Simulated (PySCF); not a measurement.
PySCF input for Al(H)2(Me)(NH3) (CH8AlN), SMILES N.[AlH2][CH3] (of its parts, which are bonded in the computed structure), neutral, multiplicity 1, M06-2X/def2-TZVPD. The structure is a stationary point at TPSSh-D3(BJ)/def2-SVP.

```python
import numpy as np
from pyscf import gto, scf, dft, lo
from pyscf.data import radii
from pyscf.prop.polarizability import rks as pol

mol = gto.M(
    atom='''
    Al   -0.71864171    0.11027645   -0.00000000
    H    -1.50184687   -0.19763704    1.36814453
    H    -1.50184687   -0.19763703   -1.36814452
    C     0.60046239    1.59785287   -0.00000000
    H     0.08991967    2.57879818    0.00000001
    H     1.25649547    1.59519795   -0.89092569
    H     1.25649547    1.59519796    0.89092569
    N     0.54607902   -1.54825369    0.00000000
    H     1.15376925   -1.56772375   -0.82460227
    H     0.01025928   -2.42140775   -0.00000001
    H     1.15376925   -1.56772375    0.82460227
    ''',
    basis='def2-TZVPD',
    charge=0,
    spin=0,
    symmetry=True,
    max_memory=1600,
    verbose=4,
)
mf = dft.RKS(mol, xc='m06-2x').density_fit(auxbasis='def2-universal-jkfit')
mf.grids.level = 4
mf.conv_tol = 1e-10
mf.max_cycle = 100
mf.kernel()
mf.analyze()

# [left out here: the lines that compute and print the populations, bond orders and multipoles]
```

Program output:

```
[...]
MO #135 (A' #86), energy= 2.27390056939126 occ= 0
MO #136 (A' #87), energy= 2.29948503630689 occ= 0
MO #137 (A" #50), energy= 2.33304094714262 occ= 0
MO #138 (A" #51), energy= 2.35032070683596 occ= 0
MO #139 (A' #88), energy= 2.35658255146982 occ= 0
MO #140 (A' #89), energy= 2.39255280178679 occ= 0
MO #141 (A" #52), energy= 2.44134133952583 occ= 0
MO #142 (A' #90), energy= 2.44668153327511 occ= 0
MO #143 (A" #53), energy= 2.50667834361352 occ= 0
MO #144 (A' #91), energy= 2.50997661180483 occ= 0
MO #145 (A' #92), energy= 2.56534487409295 occ= 0
MO #146 (A" #54), energy= 2.56606272134406 occ= 0
MO #147 (A' #93), energy= 2.63315272380895 occ= 0
MO #148 (A" #55), energy= 2.71570166913311 occ= 0
MO #149 (A' #94), energy= 2.73317663356585 occ= 0
MO #150 (A' #95), energy= 2.76094844557873 occ= 0
MO #151 (A' #96), energy= 2.80815252517573 occ= 0
MO #152 (A" #56), energy= 2.81716433779521 occ= 0
MO #153 (A' #97), energy= 2.82188196705789 occ= 0
MO #154 (A' #98), energy= 2.95328125627914 occ= 0
MO #155 (A' #99), energy= 2.98657110923271 occ= 0
MO #156 (A" #57), energy= 3.00381322630372 occ= 0
MO #157 (A' #100), energy= 3.12621420580682 occ= 0
MO #158 (A' #101), energy= 3.21311941482292 occ= 0
MO #159 (A" #58), energy= 3.23497120019061 occ= 0
MO #160 (A' #102), energy= 3.25604499849472 occ= 0
MO #161 (A" #59), energy= 3.27618035098515 occ= 0
MO #162 (A' #103), energy= 3.28890702152174 occ= 0
MO #163 (A" #60), energy= 3.32539962622436 occ= 0
MO #164 (A' #104), energy= 3.33912772854334 occ= 0
MO #165 (A" #61), energy= 3.3495362933698 occ= 0
MO #166 (A' #105), energy= 3.60661266026839 occ= 0
MO #167 (A" #62), energy= 3.65368860527223 occ= 0
MO #168 (A' #106), energy= 3.67195239073419 occ= 0
MO #169 (A' #107), energy= 4.02718110359597 occ= 0
MO #170 (A" #63), energy= 4.25976208644844 occ= 0
MO #171 (A' #108), energy= 4.27378914800632 occ= 0
MO #172 (A" #64), energy= 4.3335913794612 occ= 0
MO #173 (A" #65), energy= 4.34552427543721 occ= 0
MO #174 (A' #109), energy= 4.36854768487014 occ= 0
MO #175 (A' #110), energy= 4.45926802670464 occ= 0
MO #176 (A" #66), energy= 4.72926498615761 occ= 0
MO #177 (A' #111), energy= 4.73579384568058 occ= 0
MO #178 (A" #67), energy= 4.85798617564375 occ= 0
MO #179 (A' #112), energy= 4.86804444054972 occ= 0
MO #180 (A' #113), energy= 4.88663612494951 occ= 0
MO #181 (A" #68), energy= 5.34675729551322 occ= 0
MO #182 (A' #114), energy= 5.35005410495519 occ= 0
MO #183 (A' #115), energy= 5.70396528945201 occ= 0
MO #184 (A' #116), energy= 8.18759949704256 occ= 0
MO #185 (A" #69), energy= 9.57962684039228 occ= 0
MO #186 (A' #117), energy= 9.68654023459372 occ= 0
MO #187 (A' #118), energy= 9.72126331311374 occ= 0
MO #188 (A' #119), energy= 22.486633208118 occ= 0
MO #189 (A' #120), energy= 32.0735234896599 occ= 0
 ** Mulliken pop on meta-lowdin orthogonal AOs  **
 ** Mulliken pop  **
pop of  0 Al 1s           1.99998
pop of  0 Al 2s           1.99958
pop of  0 Al 3s           0.91458
pop of  0 Al 4s           0.00189
pop of  0 Al 5s           0.00020
pop of  0 Al 6s           0.00043
pop of  0 Al 2px          1.99986
pop of  0 Al 2py          1.99984
pop of  0 Al 2pz          1.99988
pop of  0 Al 3px          0.48905
pop of  0 Al 3py          0.37056
pop of  0 Al 3pz          0.74783
pop of  0 Al 4px          0.00415
pop of  0 Al 4py          0.00361
pop of  0 Al 4pz          0.00336
pop of  0 Al 5px          0.00028
pop of  0 Al 5py          0.00024
pop of  0 Al 5pz          0.00018
pop of  0 Al 6px          0.00021
pop of  0 Al 6py          0.00020
pop of  0 Al 6pz          0.00020
pop of  0 Al 3dxy         0.00663
pop of  0 Al 3dyz         0.00194
pop of  0 Al 3dz^2        0.00690
pop of  0 Al 3dxz         0.00500
pop of  0 Al 3dx2-y2      0.00059
pop of  0 Al 4dxy         0.00017
pop of  0 Al 4dyz         0.00023
pop of  0 Al 4dz^2        0.00029
pop of  0 Al 4dxz         0.00078
pop of  0 Al 4dx2-y2      0.00030
pop of  0 Al 5dxy         0.00065
pop of  0 Al 5dyz         0.00027
pop of  0 Al 5dz^2        0.00053
pop of  0 Al 5dxz         0.00093
pop of  0 Al 5dx2-y2      0.00068
pop of  0 Al 4f-3         0.00012
pop of  0 Al 4f-2         0.00001
pop of  0 Al 4f-1         0.00008
pop of  0 Al 4f+0         0.00016
pop of  0 Al 4f+1         0.00058
pop of  0 Al 4f+2         0.00022
pop of  0 Al 4f+3         0.00030
pop of  1 H 1s            1.18776
pop of  1 H 2s            0.00031
pop of  1 H 3s            0.00102
pop of  1 H 2px           0.00092
pop of  1 H 2py           0.00025
pop of  1 H 2pz           0.00132
pop of  1 H 3px           0.00050
pop of  1 H 3py           0.00048
pop of  1 H 3pz           0.00069
pop of  2 H 1s            1.18776
pop of  2 H 2s            0.00031
pop of  2 H 3s            0.00102
pop of  2 H 2px           0.00092
pop of  2 H 2py           0.00025
pop of  2 H 2pz           0.00132
pop of  2 H 3px           0.00050
pop of  2 H 3py           0.00048
pop of  2 H 3pz           0.00069
pop of  3 C 1s            1.99995
pop of  3 C 2s            1.09028
pop of  3 C 3s            0.00090
pop of  3 C 4s            0.00326
pop of  3 C 5s            0.00069
pop of  3 C 6s            0.00007
pop of  3 C 2px           1.19727
pop of  3 C 2py           1.24766
pop of  3 C 2pz           1.10299
pop of  3 C 3px           0.00095
pop of  3 C 3py           0.00167
pop of  3 C 3pz           0.00106
pop of  3 C 4px           0.00016
pop of  3 C 4py           0.00017
pop of  3 C 4pz           0.00020
pop of  3 C 3dxy          0.00032
pop of  3 C 3dyz          0.00016
pop of  3 C 3dz^2         0.00050
pop of  3 C 3dxz          0.00099
pop of  3 C 3dx2-y2       0.00016
pop of  3 C 4dxy          0.00033
pop of  3 C 4dyz          0.00028
pop of  3 C 4dz^2         0.00027
pop of  3 C 4dxz          0.00049
pop of  3 C 4dx2-y2       0.00042
pop of  3 C 5dxy          0.00024
pop of  3 C 5dyz          0.00006
pop of  3 C 5dz^2         0.00024
pop of  3 C 5dxz          0.00001
pop of  3 C 5dx2-y2       0.00006
pop of  3 C 4f-3          0.00004
pop of  3 C 4f-2          0.00001
pop of  3 C 4f-1          0.00003
pop of  3 C 4f+0          0.00001
pop of  3 C 4f+1          0.00095
pop of  3 C 4f+2          0.00002
pop of  3 C 4f+3          0.00047
pop of  4 H 1s            0.87728
pop of  4 H 2s            0.00247
pop of  4 H 3s            0.00183
pop of  4 H 2px           0.00036
pop of  4 H 2py           0.00084
pop of  4 H 2pz           0.00008
pop of  4 H 3px           0.00029
pop of  4 H 3py           0.00017
pop of  4 H 3pz           0.00040
pop of  5 H 1s            0.89302
pop of  5 H 2s            0.00261
pop of  5 H 3s            0.00178
pop of  5 H 2px           0.00040
pop of  5 H 2py           0.00038
pop of  5 H 2pz           0.00050
pop of  5 H 3px           0.00022
pop of  5 H 3py           0.00027
pop of  5 H 3pz           0.00033
pop of  6 H 1s            0.89302
pop of  6 H 2s            0.00261
pop of  6 H 3s            0.00178
pop of  6 H 2px           0.00040
pop of  6 H 2py           0.00038
pop of  6 H 2pz           0.00050
pop of  6 H 3px           0.00022
pop of  6 H 3py           0.00027
pop of  6 H 3pz           0.00033
pop of  7 N 1s            1.99996
pop of  7 N 2s            1.33522
pop of  7 N 3s            0.00089
pop of  7 N 4s            0.00216
pop of  7 N 5s            0.00081
pop of  7 N 6s            0.00009
pop of  7 N 2px           1.38595
pop of  7 N 2py           1.48146
pop of  7 N 2pz           1.26623
pop of  7 N 3px           0.00209
pop of  7 N 3py           0.00325
pop of  7 N 3pz           0.00055
pop of  7 N 4px           0.00047
pop of  7 N 4py           0.00059
pop of  7 N 4pz           0.00033
pop of  7 N 3dxy          0.00082
pop of  7 N 3dyz          0.00024
pop of  7 N 3dz^2         0.00057
pop of  7 N 3dxz          0.00188
pop of  7 N 3dx2-y2       0.00112
pop of  7 N 4dxy          0.00031
pop of  7 N 4dyz          0.00003
pop of  7 N 4dz^2         0.00026
pop of  7 N 4dxz          0.00040
pop of  7 N 4dx2-y2       0.00011
pop of  7 N 5dxy          0.00068
pop of  7 N 5dyz          0.00008
pop of  7 N 5dz^2         0.00049
pop of  7 N 5dxz          0.00087
pop of  7 N 5dx2-y2       0.00028
pop of  7 N 4f-3          0.00001
pop of  7 N 4f-2          0.00000
pop of  7 N 4f-1          0.00003
pop of  7 N 4f+0          0.00001
pop of  7 N 4f+1          0.00090
pop of  7 N 4f+2          0.00006
pop of  7 N 4f+3          0.00042
pop of  8 H 1s            0.73196
pop of  8 H 2s            0.00350
pop of  8 H 3s            0.00356
pop of  8 H 2px           0.00069
pop of  8 H 2py           0.00087
pop of  8 H 2pz           0.00092
pop of  8 H 3px           0.00033
pop of  8 H 3py           0.00041
pop of  8 H 3pz           0.00040
pop of  9 H 1s            0.72837
pop of  9 H 2s            0.00358
pop of  9 H 3s            0.00357
pop of  9 H 2px           0.00113
pop of  9 H 2py           0.00131
pop of  9 H 2pz           0.00000
pop of  9 H 3px           0.00043
pop of  9 H 3py           0.00016
pop of  9 H 3pz           0.00049
pop of  10 H 1s           0.73196
pop of  10 H 2s           0.00350
pop of  10 H 3s           0.00356
pop of  10 H 2px          0.00069
pop of  10 H 2py          0.00087
pop of  10 H 2pz          0.00092
pop of  10 H 3px          0.00033
pop of  10 H 3py          0.00041
pop of  10 H 3pz          0.00040
 [note: PySCF takes these on meta-Lowdin orbitals]
 ** Mulliken atomic charges  **
charge of    0Al =      0.43657
charge of    1H =     -0.19325
charge of    2H =     -0.19325
charge of    3C =     -0.65334
charge of    4H =      0.11626
charge of    5H =      0.10049
charge of    6H =      0.10049
charge of    7N =     -0.48966
charge of    8H =      0.25736
charge of    9H =      0.26096
charge of   10H =      0.25736
Dipole moment(X, Y, Z, Debye):  3.41581, -3.89763,  0.00000
Mulliken charges [ 0.2562 -0.1674 -0.1674 -0.9857  0.2129  0.2563  0.2563 -0.785   0.3745
  0.3748  0.3745] spin [0. 0. 0. 0. 0. 0. 0. 0. 0. 0. 0.]
lowdin charges [ 0.2781 -0.1209 -0.1209 -0.2919 -0.0077 -0.0062 -0.0062  0.0182  0.0879
  0.0817  0.0879] spin [0. 0. 0. 0. 0. 0. 0. 0. 0. 0. 0.]
meta_lowdin charges [ 0.4366 -0.1932 -0.1932 -0.6533  0.1163  0.1005  0.1005 -0.4897  0.2574
  0.261   0.2574] spin [0. 0. 0. 0. 0. 0. 0. 0. 0. 0. 0.]
IAO charges [ 0.6514 -0.2488 -0.2488 -0.8064  0.1445  0.1282  0.1282 -0.6236  0.2906
  0.2942  0.2906] spin [0. 0. 0. 0. 0. 0. 0. 0. 0. 0. 0.]
bond order Al1-H2: Mayer 0.912, Wiberg (Lowdin) 0.842
bond order Al1-H3: Mayer 0.912, Wiberg (Lowdin) 0.842
bond order Al1-C4: Mayer 0.841, Wiberg (Lowdin) 0.989
bond order H2-C4: Mayer 0.016, Wiberg (Lowdin) 0.121
bond order H3-C4: Mayer 0.016, Wiberg (Lowdin) 0.121
bond order Al1-H5: Mayer 0.025, Wiberg (Lowdin) 0.155
bond order C4-H5: Mayer 1.003, Wiberg (Lowdin) 0.990
bond order Al1-H6: Mayer 0.030, Wiberg (Lowdin) 0.154
bond order C4-H6: Mayer 0.962, Wiberg (Lowdin) 0.988
bond order H5-H6: Mayer 0.015, Wiberg (Lowdin) 0.140
bond order Al1-H7: Mayer 0.030, Wiberg (Lowdin) 0.154
bond order C4-H7: Mayer 0.962, Wiberg (Lowdin) 0.988
bond order H5-H7: Mayer 0.015, Wiberg (Lowdin) 0.140
bond order H6-H7: Mayer 0.014, Wiberg (Lowdin) 0.137
bond order Al1-N8: Mayer 0.692, Wiberg (Lowdin) 0.768
bond order H2-N8: Mayer 0.026, Wiberg (Lowdin) 0.102
bond order H3-N8: Mayer 0.026, Wiberg (Lowdin) 0.102
bond order C4-N8: Mayer 0.032, Wiberg (Lowdin) 0.125
bond order N8-H9: Mayer 0.884, Wiberg (Lowdin) 1.016
bond order N8-H10: Mayer 0.849, Wiberg (Lowdin) 1.016
bond order H9-H10: Mayer 0.025, Wiberg (Lowdin) 0.109
bond order N8-H11: Mayer 0.884, Wiberg (Lowdin) 1.016
bond order H9-H11: Mayer 0.025, Wiberg (Lowdin) 0.108
bond order H10-H11: Mayer 0.025, Wiberg (Lowdin) 0.109
dipole / D [ 3.4158 -3.8976  0.    ] traceless quadrupole (Buckingham) / D A [[-3.8991 -7.4319 -0.    ]
 [-7.4319  9.1452  0.    ]
 [-0.      0.     -5.2461]]
ESP charges [ 0.8319 -0.3586 -0.3586 -0.7097  0.1327  0.1163  0.1163 -0.708   0.3163
  0.3053  0.3163]
Isotropic polarizability 57.4838627142
Polarizability anisotropy 4.57241558811
 [note: both in bohr^3. PySCF takes this anisotropy from the diagonal elements alone (57.08, 60.30, 55.07); it leaves out the xy element, 3.09 in these axes, so the true, rotation-invariant anisotropy is larger]
```

The run converged.

Cost: about 3 core-minutes (a rough figure).
